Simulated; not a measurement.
Relaxation path of C2H10OSi2 (intended: SMILES C[SiH2][Si@@H](C)O) (all coordinates scaled by 1.40). Method: B3LYP (VWN5)/def2-TZVP, restricted.

SMILES: [SiH2]([Si@H](O)C)C
```xyz
15

C      2.8923    -0.6665     0.2307
Si     1.1669     0.0174    -1.6078
Si    -1.5100     0.8697    -0.2378
C     -2.4340    -1.1334     1.1618
O     -1.1079     2.7410     1.2144
H      4.2285    -1.0812    -0.4430
H      2.3305    -1.8619     1.0477
H      3.1410     0.5378     1.1792
H      1.9122     1.5966    -2.6973
H      0.8193    -1.5842    -2.8530
H     -2.8845     1.3937    -1.6779
H     -2.6807    -2.3477     0.2255
H     -3.7696    -0.7198     1.8375
H     -1.3998    -1.5227     2.2531
H     -0.7042     3.7611     0.3669
```
Charge 0, spin multiplicity 1.

Energy above the end point at the optimiser's evaluations (trial steps that it rejected included):

(evaluation, kcal/mol): (1, 539.50); (2, 340.71); (3, 196.53); (4, 133.18); (5, 90.96); (7, 24.58); (8, 7.59); (9, 1.23); (10, 0.51); (11, 0.23); (12, 0.16); (13, 0.06); (14, 0.01); (15, 0.01); (16, 0.00); (18, 0.00); (19, 0.00); (20, 0.00); (21, 0.00); (22, 0.00)

Distances along the way (Å):

```tsv
evaluation	Si2–Si3	Si3–C4	Si3–O5
1	3.13	2.61	2.40
5	3.14	2.54	1.67
9	2.38	1.87	1.66
13	2.36	1.87	1.67
17	2.36	1.87	1.67
22	2.36	1.87	1.67
```

Outcome: the intended bonds are there; minimum (C1).
